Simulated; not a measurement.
Reactions of CH10AlNSi2 (`[CH3][Al]([NH2])[SiH2][SiH3]`).

Isolated molecules relaxed with PBE0-D4/def2-TZVP; ΔE leaves out vibrations. CBS: MP2 limit from def2 TZ/QZ plus the TZ coupled-cluster correction, frozen cores. This one scheme is used for every species. DFT in def2-TZVPP. def2 core potentials past Kr. For Cd, Ge outer-core shells are correlated without core-valence functions, which leaves a few kJ/mol of doubt a bond. Scalar relativity is left out up to krypton. One conformer a species, not always the lowest.

```tsv
reaction	CCSD(T)/CBS(def2) (kJ/mol)
`[CH3][Al]([NH2])[SiH2][SiH3]` + `FC1BO1` → `[SiH3]C1BO1` + `[CH3][Al]([NH2])[SiH2]F`	-164
`[CH3][Al]([NH2])[SiH2][SiH3]` + `C[O][AlH][SH]` → `[CH3][Al]([NH2])[SH]` + `C[O][AlH][SiH2][SiH3]`	3
`[CH3][Al]([NH2])[SiH2][SiH3]` + `N[SiH](N)O` → `[CH3][Al]([NH2])[NH2]` + `N[SiH](O)[SiH2][SiH3]`	5
`[CH3][Al]([NH2])[SiH2][SiH3]` + `BN[SiH2]F` → `BN[SiH2][SiH3]` + `[CH3][Al]([NH2])[SiH2]F`	?
`[CH3][Al]([NH2])[SiH2][SiH3]` + `COBCl` → `[SiH3][SiH2]OBCl` + `[CH3][Al]([CH3])[NH2]`	-154
`[CH3][Al]([NH2])[SiH2][SiH3]` + BH₃ → `[BH2][Al]([CH3])[NH2]` + `[SiH3][SiH3]`	47
`[CH3][Al]([NH2])[SiH2][SiH3]` + `[NH2][GeH2][OH]` → `[OH][GeH2][SiH2][SiH3]` + `[CH3][Al]([NH2])[NH2]`	?
`[CH3][Al]([NH2])[SiH2][SiH3]` + `[NH2][Cd][NH2]` → `[NH2][Al]([NH2])[SiH2][SiH3]` + `[CH3][Cd][NH2]`	?
`[CH3][Al]([NH2])[SiH2][SiH3]` + `CN(C)BF` → `CN(C)B[SiH3]` + `[CH3][Al]([NH2])[SiH2]F`	45
```

Problem. Fill in the missing values. (Best estimate.)

Solution. The program gave: `[CH3][Al]([NH2])[SiH2][SiH3]` + `BN[SiH2]F` → `BN[SiH2][SiH3]` + `[CH3][Al]([NH2])[SiH2]F`: +52.0 kJ/mol; `[CH3][Al]([NH2])[SiH2][SiH3]` + `[NH2][GeH2][OH]` → `[OH][GeH2][SiH2][SiH3]` + `[CH3][Al]([NH2])[NH2]`: -76.1 kJ/mol; `[CH3][Al]([NH2])[SiH2][SiH3]` + `[NH2][Cd][NH2]` → `[NH2][Al]([NH2])[SiH2][SiH3]` + `[CH3][Cd][NH2]`: -80.6 kJ/mol.

Largest T1 diagnostic: 0.016, for `[SiH3]C1BO1`.

Wall-clock times of runs on species here (4 to 15 atoms): PBE0-D4/def2-TZVPP single point (25 runs), 0.45 to 4.9 s each on 2 to 4 threads, plus one NVIDIA H100 GPU for 2 of the runs; PBE0-D4/def2-TZVP vibrational analysis (19 runs), 3.5 s to 3.5 min each on 2 to 4 threads. They ran on various AMD EPYC, Arm Neoverse and Intel Xeon processors (where recorded). Some hosts and some GPUs were shared, and the program was a development build.
